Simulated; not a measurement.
No60+, 42 electrons, occupied as [Kr] 4d6. Calculated with a radial shooting solver on a logarithmic mesh with Libxc functionals: scalar-relativistic Kohn-Sham, BLYP, spin-polarised, spherical densities, finite nucleus; open shells are filled with parallel spins first (spin-orbit coupling, left out, can overturn this in heavy ions); Fermi nuclear charge, rms radius 5.9 fm (estimated from 0.836 A^(1/3) + 0.57 fm).

Radial electron density D(r) = 4 pi r^2 rho(r):

r (bohr),D(r) (e/bohr),spin D(r)
0.001351,54.08,-0.000921
0.001523,61.30,-0.00103
0.001731,69.69,-0.00116
0.001967,78.75,-0.00129
0.002218,87.75,-0.00142
0.002521,97.74,-0.00155
0.002865,107.9,-0.00167
0.00323,117.4,-0.00177
0.003672,127.0,-0.00185
0.004173,135.8,-0.00189
0.004743,143.3,-0.00187
0.005348,148.6,-0.00177
0.006078,152.1,-0.00151
0.006908,153.2,-0.000984
0.007788,151.9,-0.0000690
0.008852,148.4,0.00174
0.01006,143.4,0.00514
0.01134,138.3,0.0110
0.01289,133.9,0.0224
0.01465,132.2,0.0434
0.01665,134.9,0.0812
0.01878,142.1,0.143
0.02134,154.8,0.253
0.02426,171.0,0.438
0.02735,186.7,0.712
0.03108,200.1,1.16
0.03533,206.1,1.82
0.03983,203.2,2.67
0.04527,191.6,3.84
0.05145,175.8,5.22
0.05848,162.8,6.64
0.06593,158.9,7.75
0.07494,165.8,8.28
0.08517,179.7,7.74
0.09603,189.8,6.10
0.1091,187.0,3.49
0.124,165.7,0.949
0.1399,133.9,-0.0475
0.159,100.7,1.60
0.1807,80.74,6.30
0.2053,76.86,12.6
0.2315,79.94,17.7
0.2631,78.20,19.7
0.2991,64.97,17.5
0.3372,45.30,12.8
0.3832,24.71,7.37
0.4356,10.52,3.33
0.4911,3.702,1.24
0.5582,0.9136,0.328
0.6344,0.1635,0.0629
0.721,0.02064,0.00851
0.8129,0.002061,0.000906
0.9239,0.0001104,0.0000520

D(r) has 4 maxima, at r = 0.00685, 0.0359, 0.101, 0.243 bohr, and minima at 0.0145, 0.0649, 0.200 bohr, inside which lie 1.81, 10.73, 29.33 electrons.

Timing: the calculation behind this took 0.27 s (wall time) on one thread (processor not recorded).
